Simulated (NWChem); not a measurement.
Molecule: C₂H₃NO₂Si; SMILES C([Si@H]1N=CO1)=O

```xyz
9

O     -0.0138     2.6497    -0.0126
C     -0.1660     1.5676     0.4951
Si     0.0549    -0.0411    -0.5315
N      1.1331    -1.2532     0.1872
C      0.0357    -1.8833     0.4107
O     -1.0969    -1.2685    -0.0404
H     -0.4190     1.4711     1.5864
H      0.0892     0.2437    -1.9855
H     -0.0963    -2.8487     0.9253
```
Atoms are numbered in this order, from 1.

Results from NWChem. Structure relaxed at the PBE0/def2-SVP level. Level: PBE0/def2-SVP with SMD (1 M gas to 1 M solution), gas-phase geometry. Reactions with the solvent are ignored.

Predict the results for solvent water. Quantities: solvation free energy (kcal/mol); cavity-dispersion-structure term (kcal/mol); dipole in solution (D).

The solvation free energy (kcal/mol) is -5.7 and the cavity-dispersion-structure term (kcal/mol) is 4.2. The dipole in solution (D) is 1.94.
